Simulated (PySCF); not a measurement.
Compound: C5H9AsFN.
Numbering: `[CH3:1][C:2]([CH3:3])([AsH2:4])[C@@H:5]([F:6])[C:7]#[N:8]` (hydrogens: H9, H10, H11 on C1; H12, H13, H14 on C3; H15, H16 on As4; H17 on C5)

Geometry (PBE0-D3(BJ)/def2-SVP, Å), atoms numbered from 1 in this order:
```xyz
17
C5H9AsFN angstrom
C     -1.0844    0.6686   -0.9520
C     -0.1124   -0.0332   -0.0053
C     -0.7943   -1.1924    0.7146
As     0.4604    1.3104    1.3749
C      1.0582   -0.5645   -0.8397
F      1.6950    0.4487   -1.5055
C      2.0466   -1.3168   -0.0510
N      2.8095   -1.9332    0.5613
H     -0.5912    1.4786   -1.5078
H     -1.9320    1.0953   -0.3959
H     -1.4907   -0.0478   -1.6868
H     -1.6599   -0.8299    1.2885
H     -0.1165   -1.7081    1.4120
H     -1.1664   -1.9376   -0.0098
H      1.4074    2.0646    0.4522
H      1.5850    0.4578    1.9504
H      0.6573   -1.2604   -1.6033
```

Level of theory: PBE0-D3(BJ)/def2-SVP geometry optimisation, gas phase (PySCF 2.14.0).

Masses are those of the commonest isotopes; rigid-rotor values at the optimised geometry. The values belong to one conformer with, in the numbering `[CH3:1][C:2]([CH3:3])([AsH2:4])[C@@H:5]([F:6])[C:7]#[N:8]`, C1–C2–As4–H -76° and -169°, C1–C2–C5–F6 59°.

Q: Give the principal moments of inertia and the rotational constants in MHz.

A: Ia = 301.19, Ib = 465.31, Ic = 522.39 u·Å²; 505379 MHz·u·Å²/I gives A = 1678, B = 1086, C = 967.4 MHz.

Q: What kind of rotor is it?

A: An asymmetric top: κ = (2 × 1086 − 1678 − 967.4)/(1678 − 967.4) = -0.67.

Q: What does the inertial defect say?

A: Not planar: Δ = Ic − Ia − Ib = -244.11 u·Å². For a rigid frame Δ = −2 Σ m c², so Σ m c² = 122.05 u·Å² lies off the ab plane: 21.13 from hydrogen and 100.93 from heavier atoms. The atom farthest from that plane is 2.45 Å away.

Q: Which types of transition are allowed, and where do some lines up to J = 2 fall?

A: The dipole components are |μa| = 1.28 D, |μb| = 3.01 D, |μc| = 0.92 D. The squared components, which scale the intensities, stand as 0.18 : 1.00 : 0.09 (a : b : c). Some of the stronger lines:

```
type  branch         J(Ka,Kc)   MHz  lower level (cm⁻¹)
   a       Q  2(1,1) ← 2(1,2)   356               0.221
   c       Q  2(1,2) ← 2(0,2)   489               0.205
   b       Q  1(1,0) ← 1(0,1)   711               0.068
   b       Q  2(1,1) ← 2(0,2)   845               0.205
   b       Q  2(2,0) ← 2(1,1)  1792               0.233
   a       R  1(0,1) ← 0(0,0)  2054               0.000
   b       Q  2(2,1) ← 2(1,2)  2132               0.221
   b       R  1(1,1) ← 0(0,0)  2645               0.000
   b       R  2(0,2) ← 1(1,1)  3499               0.088
   a       R  2(1,2) ← 1(1,1)  3988               0.088
   a       R  2(0,2) ← 1(0,1)  4091               0.068
   a       R  2(1,1) ← 1(1,0)  4226               0.092
   b       R  2(1,2) ← 1(0,1)  4580               0.068
   b       R  2(2,1) ← 1(1,0)  6001               0.092
   b       R  2(2,0) ← 1(1,1)  6136               0.088
```

Q: Estimate the classical rotational partition function at 50 K, 298.15 K and 500 K.

A: Point group C1, symmetry number σ = 1; q = (√π/σ)·√((kT/h)³/(ABC)), k/h = 20836.6 MHz/K: 44900 at 50 K, 654000 at 298.15 K, 1420000 at 500 K.

Whether it is a minimum is left open (no frequencies). These are rigid-rotor constants of the computed structure; measured ground-state constants (B0) also hold zero-point vibration. A rigid rotor knows nothing of internal rotation, which can split or shift real lines. Quadrupole hyperfine structure (14N, 75As) is left out.

The run took about 3 min of CPU time (one thread, shared machine). These figures are those of the optimisation.
